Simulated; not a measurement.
All-electron atom: Au0.5+ in [Xe] 4f14 5d10 6s(up 0.5, down 0) (fractional occupations, a model configuration). Method: scalar-relativistic Kohn-Sham, r2SCAN, spin-polarised, spherical densities, finite nucleus; meta-GGA in the generalised Kohn-Sham scheme; Fermi nuclear charge, rms radius 5.4371 fm; computed with a radial shooting solver on a logarithmic mesh with Libxc functionals.

Normalised radial functions P(r) = r R(r), r in bohr:

```
   r/bohr * 5p up, o 6s up (the largest magnitude, 1.02, reaches the edge; | marks zero, & curves that meet)
 0.000864                             *o
 0.001363                             *o
 0.002151                             *o
 0.003394                             *o
 0.005354                             |*o
  0.00838                             | &
  0.01322                             |o  *
  0.02086                             o     *
  0.03291                           o |       *
  0.05193                          o  |     *
  0.08193                          *  o
   0.1293                  *          |   o
   0.2039                            *o
   0.3218                       o     |               *
   0.5077                             |*o
    0.801  *                          |       o
    1.254     *                  o    |
    1.978            o        *       |
    3.121              o             *|
    4.924                        o    *
    7.769                            o*
```

5p up: eigenvalue -65.472 eV, 3 radial nodes at r = 0.0727, 0.210, 0.515 bohr, <r> = 1.08 bohr, 90 % of the charge inside 1.57 bohr. 6s up: eigenvalue -9.528 eV, 5 radial nodes at r = 0.0198, 0.0794, 0.205, 0.465, 1.11 bohr, <r> = 2.72 bohr, 90 % of the charge inside 4.03 bohr.

The calculation behind this took 0.27 s on one thread (processor not recorded).
